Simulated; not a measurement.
An input meant for Rb₂F₃ (charge 0, doublet).

```yaml
crystal:
  periodic: [false, false, false]
  atoms:
    - {symbol: Rb, position_ang: [0.770517, 2.122467, 1.455057]}
    - {symbol: Rb, position_ang: [-0.319861, -0.863383, -0.585987]}
    - {symbol: F, position_ang: [0.165251, -0.202659, 2.098789]}
    - {symbol: F, position_ang: [0.396280, 1.816383, -0.984128]}
    - {symbol: F, position_ang: [-1.012177, -2.872808, -1.983730]}
basis:
  gaussian: {orbitals: def2-SVPD, final_grid: {core_spheres: 1, valence_spheres: 1, degree: 5}}
magnetization: {spin_polarized: true, initial_magnetization: 1}
hamiltonian: {xc: {name: wB97M-V}}
scf: {omitted_lower_state_checks: [starts]}
output: {forces: true}
```

```sh
$ dft run in.yaml --threads 2 --pin off --events-out ev --progress --plain --max-ram 4352MiB
```

It prints (some lines left out):

```
Functional definition: wB97M-V
1177 factors; integrals over basis functions are off by at most 5.5e-4 eV
452 factors; integrals over basis functions are off by at most 3.9e-5 eV
mean field evaluation 1: about -9444.8181 eV, gradient 4.5e1 eV
mean field evaluation 2: about -9425.2397 eV, gradient 8.8e1 eV
mean field evaluation 4: about -9452.0834 eV, gradient 3.1e0 eV
mean field evaluation 8: about -9431.8492 eV, gradient 7.5e0 eV
mean field evaluation 16: about -9432.0454 eV, gradient 1.6e-2 eV
mean field -9432.04555420 eV, -346.6212808468 hartree, gradient 2.2e-6 eV, S^2 0.753062; 0 other end points of the search recorded, 0 dependent functions left out
reference -9432.04561021 eV, -346.6212829049 hartree; 23, 22 occupied and 100, 101 virtual orbitals, 1177 factors
Total energy: -9432.04561021 eV, -346.6212829049 hartree
Atom 0 at     0.770517     2.122467     1.455057 Å, force     0.036103     0.115138     0.070952 eV/Å
Atom 1 at    -0.319861    -0.863383    -0.585987 Å, force    -0.012197    -0.049384    -0.028058 eV/Å
Atom 2 at     0.165251    -0.202659     2.098789 Å, force     0.000712     0.082170    -0.221135 eV/Å
Atom 3 at     0.396280     1.816383    -0.984128 Å, force    -0.023907    -0.157750     0.169987 eV/Å
Atom 4 at    -1.012177    -2.872808    -1.983730 Å, force    -0.000711     0.009826     0.008254 eV/Å
Dipole moment:    -0.062846    -0.205416    -0.141651 e Å
Checks for a lower state left out: starts
```

In this input the integration grid is far too coarse. The run converged. The result belongs to that input, not to the species as meant.

In the def2 sets Rb takes a core potential; there is no spin–orbit coupling.

Timing: the calculation behind this (5 atoms in its input) took 60 s of wall time on 2 threads of Arm Neoverse V2. The host was shared with other jobs. The program was a development build.
